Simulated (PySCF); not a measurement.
C2H10Si2.
SMILES: `[SiH3]CC[SiH3]`

The closed-shell SCF was solved with PySCF and density fitting under several settings on one GFN2-xTB geometry (grid level 2 and gas phase unless stated).

```json
{"settings": "PBE0/pcSseg-1", "basis functions": "132", "SCF cycles": "10", "E (Eh)": "-660.8162", "HOMO (eV)": "-7.96", "LUMO (eV)": "0.57", "dipole (D)": "0.01"}
{"settings": "CAM-B3LYP/def2-SVPD", "basis functions": "168", "SCF cycles": "10", "E (Eh)": "-660.9193", "HOMO (eV)": "-9.24", "LUMO (eV)": "0.97", "dipole (D)": "0.01"}
{"settings": "X3LYP/ANO-RCC-VDZP", "basis functions": "114", "SCF cycles": "11", "E (Eh)": "-660.8931", "HOMO (eV)": "-7.68", "LUMO (eV)": "-0.03", "dipole (D)": "0.01"}
```

Problem. Estimate the row for these settings: HCTH407/aug-cc-pVDZ, fitting basis def2-universal-jkfit.

Solution. 
```json
{"settings": "HCTH407/aug-cc-pVDZ, fitting basis def2-universal-jkfit", "basis functions": "190", "SCF cycles": "9", "E (Eh)": "-661.2830", "HOMO (eV)": "-6.91", "LUMO (eV)": "-0.99", "dipole (D)": "0.01"}
```

Problem. Over all rows, what range does the HOMO–LUMO gap span?

Solution. From 5.92 eV (HCTH407/aug-cc-pVDZ, fitting basis def2-universal-jkfit) to 10.21 eV (CAM-B3LYP/def2-SVPD). The functional of the narrowest has no exact exchange, that of the widest range-separated exact exchange.

Cycle counts include a coarse-grid stage where the run had one. ANO-RCC sets were contracted for a scalar-relativistic Hamiltonian, but ran non-relativistically here.

Shape of the structure used: `[SiH3:1][CH2:2][CH2:3][SiH3:4]`: Si1–C2–C3–Si4 -179°.

One conformer stands for the species.

Wall-clock times with 14 atoms in the input: PBE0/pcSseg-1 NMR shielding, 14 s; TDDFT CAM-B3LYP/def2-SVPD, 20 s; X3LYP/ANO-RCC-VDZP NMR shielding, 52 s; HCTH407/aug-cc-pVDZ indirect spin-spin coupling, 67 s. They ran on one thread (processor not recorded). The times give a sense of scale, and aren't a controlled comparison.
